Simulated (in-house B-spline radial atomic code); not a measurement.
Ionisation energies along the 103-electron series, configuration 1s2 2s2 2p6 3s2 3p6 3d10 4s2 4p6 4d10 4f14 5s2 5p6 5d10 5f14 6s2 6p6 6d3/2(3), as differences of self-consistent energies. Dirac energy differences include first-order Breit, QED and recoil terms. NIST's values go from ground level to ground level; the uncertainty of those that are theory runs from under 0.1 % in few-electron ions to several per cent in heavy many-electron ones. Computed with an all-electron radial atomic-structure program (B-spline basis): Dirac-Hartree-Fock, jj configuration that fills j = l - 1/2 first, finite nuclei.

For ions that NIST doesn't list, the configuration is carried over from the isoelectronic series.

A number in brackets counts the electrons of a j subshell.

```csv
ion,configuration after,ionisation energy (eV),IE/(q+1)² (eV),-ε less Coulomb ΔSCF (eV),Breit and QED recoil part (eV),tabulated value (eV),tabulated kind,computed minus tabulated (eV)
Sg3+,[Rn] 5f14 6d3/2(2),33.99,2.1245,0.52849,0.00075928,35.5,semi-empirical,-1.51
Bh4+,[Rn] 5f14 6d3/2(2),47.90,1.9159,0.51705,-0.0045937,49,semi-empirical,-1.10
Hs5+,[Rn] 5f14 6d3/2(2),63.07,1.752,0.51174,-0.011555,64,semi-empirical,-0.93
Mt6+,[Rn] 5f14 6d3/2(2),79.42,1.6208,0.50943,-0.019954,-,-,-
Ds7+,[Rn] 5f14 6d3/2(2),96.88,1.5137,0.50874,-0.029704,-,-,-
Rg8+,[Rn] 5f14 6d3/2(2),115.39,1.4246,0.50908,-0.04074,-,-,-
Cn9+,[Rn] 5f14 6d3/2(2),134.94,1.3494,0.51011,-0.053043,-,-,-
Fl11+,[Rn] 5f14 6d3/2(2),177.01,1.2292,0.51348,-0.081407,-,-,-
Mc12+,[Rn] 5f14 6d3/2(2),199.50,1.1804,0.51562,-0.09747,-,-,-
Lv13+,[Rn] 5f14 6d3/2(2),222.93,1.1374,0.51796,-0.1148,-,-,-
Ts14+,[Rn] 5f14 6d3/2(2),247.29,1.0991,0.52047,-0.13344,-,-,-
Og15+,[Rn] 5f14 6d3/2(2),272.57,1.0647,0.5231,-0.15337,-,-,-
```

Problem. How far is this level of theory from the measured and semi-empirical values?

Solution. Over those 3 rows the differences run from -1.51 to -0.928 eV (mean absolute value 1.2 eV). The calculation leaves out correlation and, in open shells, the multiplet splittings that an average leaves out.

Cost: 24 timed runs behind this took 1.1 to 2.5 s of wall time each (median 1.7 s), on one thread (processor not recorded).
